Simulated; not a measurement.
Spin states of H2OSi ([SiH2]=O). Each multiplicity (1, 3) was relaxed separately from this start (or a copy with other small noise):

```xyz
4

Si    -0.0237     0.0280    -0.0030
O      1.3800    -0.5771     0.1766
H     -0.1785     1.2835    -0.7089
H     -1.1777    -0.7344     0.5353
```

Charge 0. Energies are electronic, without zero-point terms. Only these multiplicities were tried. The multiplicity alone is fixed; the spatial state is the one that the search reached.

**Question.** What spin state does r2SCAN/def2-TZVP (unrestricted) prefer here?

**Answer.** Singlet < triplet. The singlet lies lowest; the triplet follows 53.6 kcal/mol above it.

```csv
state,ΔE (kcal/mol),<S²>,point group,bonding,Hessian
singlet,0.0,0.00,C2v,same bonds,minimum
triplet,53.6,2.01,Cs,same bonds,minimum
```

- singlet: Distances (Å): Si1–O2 1.521, Si1–H3 1.486, Si1–H4 1.486; angles (°): O2–Si1–H3 124.0, O2–Si1–H4 124.0, H3–Si1–H4 111.9.
- triplet: Bonds (Å): Si1–O2 1.651, Si1–H3 1.507, Si1–H4 1.507; angles (°): O2–Si1–H3 104.1, O2–Si1–H4 104.1, H3–Si1–H4 108.5.
